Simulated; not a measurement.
Reactions of AlH5SSi (`[AlH2][S][SiH3]`).

Isolated molecules relaxed with PBE0-D4/def2-TZVP; ΔE leaves out vibrations. CBS: MP2 limit from def2 TZ/QZ plus the TZ coupled-cluster correction, frozen cores. This one scheme is used for every species. Functionals use def2-TZVPP. One conformer a species, not always the lowest.

| reaction | HF/CBS(def2) (kJ/mol) | PBE-D4 (kJ/mol) | r2SCAN-D4 (kJ/mol) | ωB97X-V (kJ/mol) |
| --- | --- | --- | --- | --- |
| `[AlH2][S][SiH3]` + H₂S → `[AlH2][SH]` + `[SiH3]S` | 2 | 5 | 5 | 5 |
| `[AlH2][S][SiH3]` + `OBOCF` → `FCOBO[SiH3]` + `[AlH2][SH]` | -46 | -11 | -21 | -26 |
| `[AlH2][S][SiH3]` + `OC=S` → `[AlH2][O]C=S` + `[SiH3]S` | -27 | -1 | -7 | -12 |
| `[AlH2][S][SiH3]` + `C[SiH](N)O` → `C[SiH](N)O[SiH3]` + `[AlH2][SH]` | -67 | -33 | -43 | -47 |
| `[AlH2][S][SiH3]` + `C=C(O)Cl` → `C=C(Cl)O[SiH3]` + `[AlH2][SH]` | -38 | -16 | -24 | -26 |
| `[AlH2][S][SiH3]` + `OC(F)F` → `O[C](F)(F)[AlH2]` + `[SiH3]S` | 166 | 150 | 159 | 152 |
| `[AlH2][S][SiH3]` + `C[SiH2]N` → `C[SiH2][NH][AlH2]` + `[SiH3]S` | 15 | 21 | 19 | 16 |
| `[AlH2][S][SiH3]` + `N[SiH](N)Cl` → `N[SiH](Cl)N[SiH3]` + `[AlH2][SH]` | 2 | 14 | 11 | 7 |
| `[AlH2][S][SiH3]` + `O[SiH2]N[SiH3]` → `O[SiH2]N[SiH2][AlH2]` + `[SiH3]S` | 143 | 121 | 135 | 132 |
| `[AlH2][S][SiH3]` + `[NH2][AlH2]` → `[AlH2][NH][AlH2]` + `[SiH3]S` | 24 | 33 | 31 | 28 |

**Question.** Give the CCSD(T)/CBS values in the same order. (An estimate is asked.)

**Answer.** The calculation gave: 7, -25, -11, -45, -27, 158, 17, 7, 137, 29 kJ/mol.

Largest T1 diagnostic: 0.018, for `[AlH2][O]C=S`.

Wall times of runs on species here (3 to 14 atoms): PBE-D4/def2-TZVPP single point (22 runs), 0.2 to 3.6 s each on 2 to 4 threads, plus one NVIDIA H100 GPU for one of the runs; PBE0-D4/def2-TZVP vibrational analysis (16 runs), 2.9 s to 2.5 min each on 2 to 4 threads. They ran on various AMD EPYC, Arm Neoverse and Intel Xeon processors (where recorded). Some hosts and some GPUs were shared, so the times are rough. The program was a development build.
